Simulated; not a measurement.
Gas-phase electronic energies from the program, PBE0-D4/def2-TZVP geometries. CCSD(T)/CBS adds triple-zeta CCSD(T) − MP2 to the extrapolated MP2 energy (def2 sets, frozen cores). Functionals use def2-TZVPP. For Ga outer-core shells are correlated without core-valence functions, which leaves a few kJ/mol of doubt a bond. Scalar relativity is left out up to krypton. One conformer a species, not always the lowest.

`[CH3][Ga]([Cl])[C]#N` + `CCO` → `CCOC#N` + `[CH3][GaH][Cl]`  (substitution at a C–Ga bond)

```tsv
level	ΔE (kJ/mol)
BLYP-D4	93.2
BLYP	94.2
CAM-B3LYP	98.9
CCSD/CBS(def2)	118.0
```

What does CCSD(T)/CBS give? (Estimate.)

The program gave: +116.6 kJ/mol. The listed levels differ from it by -23.4, -22.4, -17.7, 1.4 kJ/mol.

Largest T1 diagnostic among the species: 0.013.

From BLYP to BHLYP (50 % exact exchange), in def2-TZVPP and without D4, ΔE moves by +9.4 kJ/mol. In def2-TZVPP, CCSD(T) changes the Hartree–Fock value by +6.6 kJ/mol (the triples alone add −1.4 kJ/mol) and MP2 changes it by +10.0 kJ/mol.

CCSD(T)/CBS has its own doubt, a few kJ/mol and more with outer-core shells, so smaller differences from it don't rank the levels.

Wall times of runs on species here (7 to 10 atoms): BLYP-D4/def2-TZVPP single point (4 runs), 1 to 1.9 s each; PBE0-D4/def2-TZVP vibrational analysis (4 runs), 63 s to 1.7 min each. They ran on 2 to 4 threads of AMD EPYC 9R45 (where recorded). Some hosts were shared with other jobs. The program was a development build.
